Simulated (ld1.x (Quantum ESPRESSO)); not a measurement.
# Wu–Cohen ultrasoft dataset for B (Z = 5), scalar-relativistic all-electron reference.

- Element: B
- Generator: ld1.x (Quantum ESPRESSO) 7.5
- Type: ultrasoft
- Functional: Wu–Cohen
- Relativity: scalar-relativistic
- Frozen core: [He]
- Valence charge: 3
- Reference configuration: 2s2 2p0 (charge +1)
- Partial waves: 2s (bound): rcut 1.40, rcutus 1.75 bohr; 2s channel at -0.8 Ry: rcut 1.40, rcutus 1.75 bohr; 2p (bound, empty): rcut 1.40, rcutus 1.70 bohr; 2p channel at 0.7 Ry: rcut 1.40, rcutus 1.70 bohr; 3d channel at 0.35 Ry: rcut 1.15, rcutus 1.50 bohr; 3d channel at 0.8 Ry: rcut 1.15, rcutus 1.50 bohr
- Local potential: all-electron potential smoothed inside 1.45 bohr (lloc = -2)
- Core correction: a·sin(br)/r model core inside 1.30 bohr
- Augmentation charge: PSQ, radius 0.85 bohr

All-electron outer shells of the reference configuration (Wu–Cohen, scalar-relativistic, ld1.x):

| shell | level (eV) | outermost node (bohr) | outermost maximum (bohr) |
| --- | --- | --- | --- |
| 2s | -19.42 | 0.46 | 1.46 |
| 2p | -13.26 | – | 1.41 |

Calculated quality:

| Property | Result |
| --- | --- |
| Cutoffs needed | 6 Ry and 10 Ry (the cutoffs (Ry, on a coarse ladder) from which the occupation-weighted sum of valence levels, in a spherical-Bessel basis at the reference potential, stays within 10 and 1 mRy of its value at 400 Ry) The cutoffs count occupied waves only; the empty 2p level needs 18 Ry at the loose tolerance. |
| Ghost test | no extra level below or beside the all-electron valence levels (s, p, d, f tested) (spherical-Bessel basis up to 400 Ry, 20 bohr box) |
| Largest excitation error | +415 meV (all-electron minus pseudo) for 2s0 2p3, out of 7 test configurations |
| Lowest eigenvalue of the overlap operator | 0.57 (s channel) |
| Density cutoff estimated by the generator | 516 Ry |

Generation and tests took about 1.3 s on one core of a shared server CPU.
